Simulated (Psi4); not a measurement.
Cl₂, charge +1, doublet, geometry from GFN2-xTB (a state made from the parent by changing its charge; the spin is typed, not shown lowest); MP2/def2-SVP run with Psi4.

Starting point, a job that works:

The Psi4 input:
```
memory 2 GB

molecule {
1 2
Cl   -0.00000000   -0.00000000   -0.98043196
Cl    0.00000000    0.00000000    0.98043196
}

set {
  basis def2-svp
  reference uhf
}

energy('mp2')
print_variables()
```

It converges to -918.53233 Eh.

Edit:
```diff
-memory 2 GB
+memory 20 MB
```

Problem. What happens when this is run?

Solution. The memory is far too small. The program stops before any SCF cycle: `psi4.driver.p4util.exceptions.ValidationError: set_memory(): Requested 19.1 MiB (20.0 MB); minimum 250 MiB (263 MB). Please, sir, I want some more.`.

Edit:
```diff
   basis def2-svp
-  reference uhf
 }
```

Problem. What does the program do after this edit?

Solution. The reference was left at its restricted default for an open shell. The program stops before any SCF cycle: `Fatal Error: RHF: RHF reference is only for singlets.`.

Edit:
```diff
-energy('mp2')
+energy('mpp2')
 print_variables()
```

Problem. What does the program do after this edit?

Solution. The method is misspelt. The program stops before any SCF cycle: `psi4.driver.p4util.exceptions.MissingMethodError: Method=mpp2 is not available for any derivative level. Did you mean? ep2 mp2 omp2 mp3 mp4 mp5 mp6 mp7 mp8 mp9 mp10 mp11 mp12 mp13 mp14 mp15 mp16 mp17 mp18 mp19 mp20 mp21 mp22 mp23 mp24 mp25 mp26 mp27 mp28 mp29 `.

Edit:
```diff
 1 2
-Cl   -0.00000000   -0.00000000   -0.98043196
+CI   -0.00000000   -0.00000000   -0.98043196
```

Problem. Predict the outcome of the edited job.

Solution. The element symbol of atom 1 was typed as CI. The program stops before any SCF cycle: `qcelemental.exceptions.NotAnElementError: CI`.
